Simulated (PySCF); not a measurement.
C4H9Te, doublet, at a GFN2-xTB geometry (all electrons, no relativity). Base run: HF/3-21G run with PySCF.

PySCF was given this input:
```python
from pyscf import gto, scf

mol = gto.Mole()
mol.atom = '''
    C    -0.66331377    1.14304183   -1.76050903
    C    -0.21073518   -0.17142730   -1.14920207
    C     1.07045161   -0.64728561   -1.81137420
    C    -1.29892130   -1.22119765   -1.29127904
    Te    0.18266326    0.14859156    0.99611745
    H    -1.57485702    1.50051965   -1.28601586
    H    -0.86423567    1.00858375   -2.82421059
    H     0.10397129    1.90716723   -1.65453128
    H     1.86180646    0.09198474   -1.70610261
    H     1.41144430   -1.58320625   -1.37362790
    H     0.89939701   -0.81258538   -2.87595200
    H    -2.21928867   -0.89654247   -0.81027157
    H    -0.99082253   -2.16508588   -0.84631228
    H    -1.51079272   -1.39638410   -2.34689725
'''
mol.basis = '3-21g'
mol.spin = 1
mol.verbose = 4
mol.build()

mf = scf.UHF(mol)
mf.kernel()
mf.analyze()
```

Variants of this job, named by their change:

```tsv
change	ΔE vs base (kcal/mol)	<S^2>	SCF cycles	dipole (D)
base	0.000	0.758	13	1.82
charge = 0; multiplicity = 6	304.5	8.762	14	6.42
charge = 2; multiplicity = 2	517.8	0.757	17	-
charge = 0; multiplicity = 4	74.4	3.759	12	0.26
charge = -1; multiplicity = 1	-15.59	0.000	9	-
charge = 1; multiplicity = 3	155.4	2.032	13	-
reference = restricted open-shell	0.560	0.750	9	1.80
charge = 0; multiplicity = 6; reference = restricted open-shell	307.0	8.750	12	6.43
charge = 1; multiplicity = 1	199.3	0.000	12	-
```

Open shells are given as the SCF converged; they aren't shown to be the lowest states, and a large step between rows can be another state.

All states are at the same geometry, so the differences are vertical. Another spin state of an ion may lie lower. Anions depend strongly on diffuse functions, and one that lies above the neutral species isn't bound at this level. A row whose <S^2> is well above S(S+1) is a mixture of spin states.
